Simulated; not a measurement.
Valence configurations of neutral bohrium (all share [Rn]). All-electron calculation, scalar-relativistic Kohn-Sham, r2SCAN, spin-polarised, spherical densities, finite nucleus; open shells are filled with parallel spins first (spin-orbit coupling, left out, can overturn this in heavy ions); meta-GGA in the generalised Kohn-Sham scheme; Fermi nuclear charge, rms radius 5.97 fm (estimated from 0.836 A^(1/3) + 0.57 fm). Program: a radial shooting solver on a logarithmic mesh with Libxc functionals. Energies are relative to 5f14 6d5 7s2; eigenvalues in eV for spin up.

valence           E (eV)  moment (Bohr magnetons)    e(5f)    e(6d)   e(7p)    e(7s)
5f14 6d5 7s2       0.000                        5  -36.626   -5.704       -   -8.481
5f14 6d4 7s2 7p1   5.171                        5  -40.426   -8.272  -2.527  -10.422
5f14 6d7           9.307                        3  -34.431   -3.984       -        -
5f14 6d6 7p1      10.425                        5  -37.365   -6.505  -2.220        -
5f14 6d5 7p2      11.539                        7  -40.414   -9.006  -3.329        -
5f14 6d3 7s1 7p3  16.346                        7  -45.643  -12.027  -4.502  -13.448
5f14 6d4 7p3      17.829                        7  -43.899  -11.166  -4.280        -
5f13 6d6 7s2      36.018                        5  -42.948   -6.556       -   -8.600
5f13 6d5 7p3      51.820                        9  -50.120  -12.638  -4.343        -
5f11 6d5 7p5      161.40                        9  -71.313  -21.060  -6.075        -

NIST lists [Rn] 5f14 6d5 7s2 as the ground configuration; this level of theory agrees among the configurations tried. The energies are those of spherical high-spin densities, not of single terms.

Timing: 10 timed runs behind this took 0.33 to 0.37 s of wall time each (median 0.34 s), on one thread (processor not recorded).
